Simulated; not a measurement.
Rf II, 103 electrons, occupied as [Hg] 5f14 6p5.75 6d1.25 7s2 (fractional occupations, a model configuration). Calculated with a radial shooting solver on a logarithmic mesh with Libxc functionals: Dirac Kohn-Sham, PBEsol, spin-unpolarised, spherical densities, finite nucleus; open shells are shared between the two j in proportion to 2j + 1; Fermi nuclear charge, rms radius 5.95 fm (estimated from 0.836 A^(1/3) + 0.57 fm).

X-ray form factor f0, the Fourier transform of the density (f0(0) = 103):

| sin(theta)/lambda (1/angstrom) | f0 (electrons) |
|---|---|
| 0.05 | 101.722 |
| 0.1 | 98.384 |
| 0.15 | 93.960 |
| 0.2 | 89.179 |
| 0.25 | 84.370 |
| 0.3 | 79.667 |
| 0.4 | 70.916 |
| 0.5 | 63.392 |
| 0.6 | 57.158 |
| 0.8 | 47.739 |
| 1 | 41.003 |
| 1.25 | 34.718 |
| 1.5 | 29.714 |
| 2 | 21.914 |

Timing: the calculation behind this took 0.27 s of wall time on one thread (processor not recorded).
